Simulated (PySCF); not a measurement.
Identify the unknown among the candidates.

All candidates are C4H5NOS.

| technique | computed result |
| --- | --- |
| Triplet | lowest triplet excitation (Tamm–Dancoff): 3.57 eV [TDA CAM-B3LYP/def2-SVPD] |
| Rotational structure | rotational constants A, B, C: 5.014, 1.942, 1.413 GHz [GFN2-xTB] |
| Polarisability | 74.2 au [CAM-B3LYP/def2-SVPD] |
| Dipole | 3.12 D [CAM-B3LYP/def2-SVPD] |
| UV, first state | lowest singlet excitation: 5.32 eV (233 nm, f = 0.134) [TDDFT CAM-B3LYP/def2-SVPD] |

The electronic properties come from PySCF, for the isolated species, density fitting. Levels stand in brackets. The structure is a single GFN2-xTB conformer in the gas phase; no vibrational or solvent corrections.

Question: Which candidate is it?
A. `COc1cncs1`
B. `OCc1cnsc1`
C. `OCc1cncs1`

Answer: A. It is `COc1cncs1`. Numbering: `[CH3:1][O:2][c:3]1[cH:4][n:5][cH:6][s:7]1`. Its formula, C4H5NOS, gives 3 degrees of unsaturation: 1 ring and 2 π bonds in the structure found (Kekulé form). By its constants the optimised geometry is an asymmetric top.

The others, at the same levels:
- `OCc1cncs1` fails: its computed lowest triplet excitation (Tamm–Dancoff) is 3.82 eV (against 3.57 eV), rotational constant A is 4.604 GHz (against 5.014 GHz) and dipole moment is 0.57 D (against 3.12 D).
- `OCc1cnsc1` fails: its computed lowest singlet excitation is 5.61 eV (221 nm, f = 0.004) (against 5.32 eV), lowest triplet excitation (Tamm–Dancoff) is 4.02 eV (against 3.57 eV) and rotational constant A is 5.905 GHz (against 5.014 GHz).

Each candidate is one conformer, not necessarily the lowest. Dipoles, sizes and rotational constants follow the conformer. The torsions of the flexible species, by atom-mapped SMILES:
- `[CH3:1][O:2][c:3]1[cH:4][n:5][cH:6][s:7]1`: C1–O2–C3–C4 176°
- `[OH:1][CH2:2][c:3]1[cH:4][n:5][cH:6][s:7]1`: O1–C2–C3–C4 93°, H–O1–C2–C3 -58°
- `[OH:1][CH2:2][c:3]1[cH:4][n:5][s:6][cH:7]1`: O1–C2–C3–C4 -130°, H–O1–C2–C3 60°

Run times: 3 timed runs behind this (TDDFT CAM-B3LYP/def2-SVPD; inputs of 12 atoms) took 32 to 58 s of wall time each, on one thread of Arm Neoverse N1 (where recorded). Some hosts were shared with other jobs, which can slow a run.
